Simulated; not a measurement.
Two isomers of C2H6AlFO: A = `C[O][Al]([CH3])[F]`, B = `CO[CH2][AlH][F]`.

Program: an electronic-structure code. Geometries: PBE0-D4/def2-TZVP. ΔE: electronic, gas phase. CCSD(T)/CBS is the MP2 limit (def2-TZVPP, def2-QZVPP) plus CCSD(T) − MP2 in def2-TZVPP, frozen cores. Functionals use def2-TZVPP. B3LYP here is the variant with VWN-RPA as its local correlation; programs differ in this. One conformer a species, not always the lowest.

A:

Z-matrix (Å, degrees):
```
C
O 1 1.398
H 1 1.096 2 112.5
H 1 1.095 2 110.0 3 120.6
H 1 1.095 2 110.0 3 -120.7
Al 2 1.678 1 136.4 3 -0.1
F 6 1.654 2 117.9 1 0.1
C 6 1.930 2 121.5 1 -179.9
H 8 1.093 6 111.0 2 -121.9
H 8 1.094 6 110.9 2 119.6
H 8 1.091 6 111.5 2 -1.1
```

B:

```xyz
11

C     0.800    1.034    0.925
O     0.692   -0.356    0.959
C     0.397   -0.892   -0.323
Al   -1.485   -0.554   -0.823
F    -1.979   -1.005   -2.336
H     1.629    1.361    0.280
H     0.978    1.384    1.942
H    -0.125    1.508    0.552
H     1.124   -0.542   -1.072
H     0.551   -1.975   -0.251
H    -2.581    0.037    0.148
```

Question: Which is lower in electronic energy at CCSD(T)/CBS, and by how much? (Estimate.)

Answer: the program gave: A, by 59.9 kcal/mol.

Question: Give E(B) − E(A) in kcal/mol with r2SCAN-D4, CCSD/def2-TZVPP, MP2/def2-TZVPP, B3LYP-D4, PBE0-D4, CCSD(T)/def2-TZVPP, B3LYP. (An estimate is asked.)

Answer: Computed: r2SCAN-D4 59.7, CCSD/def2-TZVPP 60.0, MP2/def2-TZVPP 61.6, B3LYP-D4 58.7, PBE0-D4 57.5, CCSD(T)/def2-TZVPP 59.4, B3LYP 59.3. None reverses the order clearly.

Largest T1 diagnostic: 0.012.

From PBE to PBE0 (25 % exact exchange), in def2-TZVPP and without D4, E(B) − E(A) moves by +1.7 kcal/mol.

Wall times of runs on species here (11 atoms): PBE0-D4/def2-TZVPP single point (2 runs), 1.9 to 2.5 s each; B3LYP-D4/def2-TZVPP single point (2 runs), 3 to 4 s each; r2SCAN-D4/def2-TZVPP single point (2 runs), 3.4 to 4.4 s each; PBE0-D4/def2-TZVP relaxation (2 runs), 46 s each; PBE0-D4/def2-TZVP vibrational analysis, 1.7 min; CCSD(T)/def2-TZVPP single point (2 runs), 1.8 to 2.4 min each. They ran on 4 threads of Arm Neoverse V1 or Arm Neoverse V2. The hosts were shared, so the times are rough. The program was a development build.
